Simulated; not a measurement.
Gas-phase electronic energies from the program, PBE0-D4/def2-TZVP geometries. CCSD(T)/CBS adds triple-zeta CCSD(T) − MP2 to the extrapolated MP2 energy (def2 sets, frozen cores). This one scheme is used for every species. DFT in def2-TZVPP. B3LYP here is the variant with VWN-RPA as its local correlation; programs differ in this. HSE06 is defined as in plane-wave codes. One conformer a species, not always the lowest.

Reaction (ligand exchange at the Al–O bond): `CC[O][Al]([Cl])[Cl]` + CH₃OH → `C[O][Al]([Cl])[Cl]` + ethanol

`CC[O][Al]([Cl])[Cl]`:

```xyz
11

C     0.656    0.896   -1.212
C     0.076    0.863    0.183
O     0.310   -0.383    0.795
Al   -0.617   -1.715    1.168
Cl   -2.658   -1.737    0.761
Cl    0.281   -3.359    2.053
H     0.516    1.884   -1.659
H     0.166    0.160   -1.854
H     1.724    0.676   -1.187
H     0.546    1.633    0.804
H    -0.999    1.082    0.149
```

CH₃OH:

```xyz
6

C     0.160    0.067    0.311
O    -0.895   -0.278   -0.556
H    -0.240    0.048    1.325
H     0.549    1.074    0.117
H     0.993   -0.646    0.260
H    -0.566   -0.266   -1.457
```

`C[O][Al]([Cl])[Cl]`:

```xyz
8

C    -0.355   -1.284   -0.142
O     0.556   -0.222   -0.228
Al    0.532    1.408    0.109
Cl   -1.184    2.316    0.856
Cl    2.239    2.531   -0.227
H    -1.330   -0.966    0.242
H     0.043   -2.057    0.522
H    -0.500   -1.725   -1.132
```

`CCO`:

Cartesian coordinates in Å:
```
C 0.198 -0.669 0.589
C 0.143 0.256 -0.607
O -1.052 1.008 -0.666
H 1.111 -1.270 0.574
H -0.661 -1.344 0.592
H 0.190 -0.103 1.525
H 0.170 -0.321 -1.534
H 1.021 0.918 -0.614
H -1.121 1.526 0.141
```

| level | ΔE (kJ/mol) | difference from CCSD(T)/CBS |
| --- | --- | --- |
| LDA (SPW92) | -0.1 | -2.3 |
| PBE-D4 | 1.3 | -0.9 |
| revPBE-D4 | 1.6 | -0.6 |
| BLYP-D4 | 2.1 | -0.1 |
| r2SCAN-D4 | 1.2 | -1.0 |
| B97M-V | 1.5 | -0.7 |
| PBE0-D4 | 1.5 | -0.7 |
| B3LYP-D4 | 2.1 | -0.1 |
| r2SCANh-D4 | 1.3 | -0.9 |
| r2SCAN0-D4 | 1.3 | -0.9 |
| HSE06-D4 | 1.5 | -0.7 |
| BHLYP-D4 | 2.3 | 0.1 |
| CAM-B3LYP-D4 | 1.7 | -0.5 |
| ωB97X-V | 1.3 | -0.9 |
| B2PLYP | 0.8 | -1.4 |
| PBE-QIDH | 1.0 | -1.2 |
| revPBE | -0.2 | -2.4 |
| BLYP | -0.2 | -2.4 |
| r2SCAN | 0.5 | -1.7 |
| PBE0 | 0.1 | -2.1 |
| B3LYP | 0.1 | -2.1 |
| r2SCANh | 0.5 | -1.7 |
| r2SCAN0 | 0.5 | -1.7 |
| HSE06 | 0.1 | -2.1 |
| BHLYP | 0.3 | -1.9 |
| CAM-B3LYP | 0.1 | -2.1 |
| LC-ωPBE | 0.1 | -2.1 |
| RPA@PBE/def2-TZVPP | 2.1 | -0.1 |
| HF/def2-SVP | 0.7 | -1.5 |
| MP2/def2-SVP | 1.9 | -0.3 |
| CCSD/def2-SVP | 1.6 | -0.6 |
| CCSD(T)/def2-SVP | 1.9 | -0.3 |
| HF/def2-TZVPP | 0.6 | -1.6 |
| MP2/def2-TZVPP | 2.1 | -0.1 |
| CCSD(T)/def2-TZVPP | 1.8 | -0.4 |
| MP2/def2-QZVPP | 2.3 | 0.1 |
| SCS-MP2/def2-QZVPP | 2.0 | -0.2 |
| HF/CBS(def2) | 0.7 | -1.5 |
| MP2/CBS(def2) | 2.4 | 0.2 |
| CCSD/CBS(def2) | 1.9 | -0.3 |
| CCSD(T)/CBS | 2.2 | 0 |

Largest T1 diagnostic among the species: 0.010.

Leaving LDA and LC-ωPBE aside and taking each functional with its dispersion term where it has one, the values spread over 1.4 kJ/mol, from B2PLYP to BHLYP-D4.

CCSD(T)/CBS has its own doubt, a few kJ/mol and more with outer-core shells, so smaller differences from it don't rank the levels.

Wall times of runs on species here (6 to 11 atoms): BLYP-D4/def2-TZVPP single point (4 runs), 1.2 to 2.2 s each on 2 to 4 threads; LC-wPBE/def2-TZVPP single point, 2.3 s on 4 threads; CAM-B3LYP-D4/def2-TZVPP single point (4 runs), 1.4 to 4.1 s each on 2 to 4 threads; r2SCANh-D4/def2-TZVPP single point (4 runs), 2.2 to 5.5 s each on 2 to 4 threads; MP2/def2-QZVPP single point (3 runs), 14 to 23 s each on 2 to 4 threads; CCSD(T)/def2-QZVPP single point, 87 s on 2 threads. They ran on Arm Neoverse V1 or Intel Xeon at 2.8 GHz (where recorded). Some hosts were shared with other jobs. The program was a development build.
